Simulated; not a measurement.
# One molecule, several partners

CH₃F (SMILES CF) beside different partners, each pair relaxed from a docking trial to one local arrangement, named by its closest contact against the van der Waals radii; a more strongly bound one may exist. Pairs that react, share a proton or have a doubtful reference are left out. Counterpoise interaction energies from the frozen fragments; negative means bound. Gas-phase electronic energies, without zero-point energy, by CCSD(T) at an estimated basis limit (MP2 extrapolated from triple and quadruple zeta, plus CCSD(T) − MP2 in triple zeta); the program, def2-TZVPPD and QZVPPD, frozen cores, on PBE0-D4/def2-TZVP (TZVPD for anions) structures. Extrapolation: Hartree–Fock as exp(−7.88 √X), correlation as X^−2.97.

```tsv
partner	closest contact, atom of CH₃F first (Å)	interaction energy (kcal/mol)
HCl	F···H 1.94	?
H₂S	F···H 2.29	-2.19
C₂H₇N (SMILES CNC)	H···N 2.46	-3.18
OH⁻	H···O 1.83	-13.56
HBr	F···H 1.99	-3.31
Cl₂	F···Cl 2.81	-2.01
```

What is the interaction energy with HCl? (An estimate is asked for; the value comes from the calculation.)

By the calculation: -3.72 kcal/mol. It counts from the two fragments frozen as in the pair.

Which of these pairs would not bind at these structures without electron correlation? (A judgement: the text doesn't fix the answer.)

By the calculation: None: Hartree–Fock already binds all of them.

The T1 diagnostic stays at or below 0.025. The filled d shells of Br are correlated in sets not built for that, so values that involve them are less sure.

For scale, one of the runs: CCSD(T)/def2-TZVPPD, 358 basis functions, launched by `dft run in.yaml --threads 2 --pin off --events-out ev --progress --plain --max-ram 20480MiB --backend cuda --devices 0, --max-vram 18GiB`. Time: 8 s of wall clock on 2 CPU threads and a share of one NVIDIA H100; the host was shared. Peak host memory: 0.84 GiB.
